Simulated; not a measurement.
Si(NMe2)2H2 (C₄H₁₄N₂Si), relaxed as a singlet with RKS PBE-D4/def2-SVP, starting from the GFN2-xTB geometry. Force threshold 0.02 eV/Å.

Another isomer (singlet) lies 1.49 eV lower at PBE0-D4/def2-TZVP; other spin states weren't run for this one.

Start:

```xyz
21

C    -1.919    1.175   -0.327
C    -2.172   -1.165   -0.764
C     2.172    1.169    0.714
C     1.562   -1.075    1.280
N    -1.279   -0.038   -0.766
N     1.483   -0.023    0.300
Si    0.418   -0.122   -1.051
H    -2.787    1.400   -0.956
H    -1.219    2.004   -0.389
H    -2.267    1.090    0.711
H    -1.650   -2.050   -1.117
H    -2.560   -1.365    0.243
H    -3.028   -0.978   -1.423
H     1.741    1.584    1.635
H     2.110    1.921   -0.068
H     3.229    0.950    0.907
H     1.082   -1.972    0.897
H     2.609   -1.307    1.506
H     1.069   -0.790    2.218
H     0.786    1.025   -1.881
H     0.620   -1.432   -1.668
```

Question: Estimate the energy that the relaxation releases and the steps that it takes.

Answer: 18.5 kJ/mol, in 13 steps; 27 s on 4 threads of Arm Neoverse V1 on a shared host. The force fell under the threshold at step 12, but the optimiser went on. No frequencies were taken in this run, so the end may be a saddle point.

Question: Does the start keep its bonding?

Answer: By distances, no bond broke or formed. The bond that changes most is Si7–H21, from 1.46 to 1.50 Å (atoms count from 1).

Question: Predict the relaxed structure.

Answer: 
```
atom    x (Å)    y (Å)    z (Å)
  C1  -1.9367   1.3333  -0.6429
  C2  -2.1400  -1.0850  -0.4804
  C3   1.9628   1.1325   0.9169
  C4   1.7562  -1.2840   1.1055
  N5  -1.3075   0.0436  -0.8437
  N6   1.5265  -0.1030   0.2980
 Si7   0.4251  -0.1147  -1.0672
  H8  -2.8897   1.4108  -1.2189
  H9  -1.2711   2.1498  -0.9906
 H10  -2.1889   1.5375   0.4281
 H11  -1.6234  -2.0397  -0.7092
 H12  -2.4110  -1.1007   0.6052
 H13  -3.0990  -1.0788  -1.0516
 H14   1.4181   1.3654   1.8662
 H15   1.8120   1.9880   0.2269
 H16   3.0493   1.0944   1.1697
 H17   1.4542  -2.1978   0.5540
 H18   2.8368  -1.3915   1.3636
 H19   1.1928  -1.2727   2.0723
 H20   0.8230   1.0751  -1.8954
 H21   0.6105  -1.4624  -1.7067
```
Bond lengths: 4 × C–N 1.45 Å; 2 × N–Si 1.75 Å; 12 × C–H 1.11 to 1.12 Å; 2 × H–Si 1.50 Å.
